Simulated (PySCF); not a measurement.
Bonds: Ru1-C2, Ru1-C3, Ru1-C4, Ru1-C5, Ru1-C6, Ru1-C12, Ru1-C14, Ru1-N16, C2-C3, C2-C6, C3-C4, C4-C5, C5-C6, C12-O13, C14-O15, N16-C17. C2 carries H7; C3 carries H8; C4 carries H9; C5 carries H10; C6 carries H11; C17 carries H18.

Total charge +1.

Geometry: PBE0-D3(BJ)/def2-SVP; GIAO absolute shieldings from PySCF 2.14.0 with density-fitted response routines, gas phase, scalar relativity only through the core potential, averaged over equivalent atoms.

At wB97X-D/pcSseg-1 (def2-TZVP on Ru) (257 basis functions, 96 s wall time on 1 thread of an Arm Neoverse V1, shared host):
```csv
atoms,σ (ppm)
C12/C14,-34.8
C17,50.2
C2/C3/C4/C5/C6,91.0
H7/H8/H9/H10/H11,25.97
H18,27.26
O13/O15,-110.6
N16,40.9
```

Predict the values at PBE0/pcSseg-1 (def2-TZVP on Ru) on the same geometry.

Results:


| atoms | σ at PBE0/pcSseg-1 (def2-TZVP on Ru) | change |
| --- | --- | --- |
| C12/C14 | -31.9 | +2.9 |
| C17 | 52.6 | +2.4 |
| C2/C3/C4/C5/C6 | 90.4 | -0.6 |
| H7/H8/H9/H10/H11 | 25.79 | -0.18 |
| H18 | 27.15 | -0.11 |
| O13/O15 | -106.9 | +3.7 |
| N16 | 42.3 | +1.4 |

The largest change is at O13/O15 (oxygen bonded to C). Cost: 257 basis functions, 90 s wall time on 1 thread of an Arm Neoverse V1, shared host. The order of the carbon signals is the same at both levels.

Ru is described by an effective core potential, so it has no shielding of its own here; spin–orbit effects on the atoms bonded to it, which can be large, are absent, and the values of these neighbours are rough. The averaged C atoms aren't alike in the static structure (σ from 82 to 111 ppm); the average presumes fast exchange among these sites.
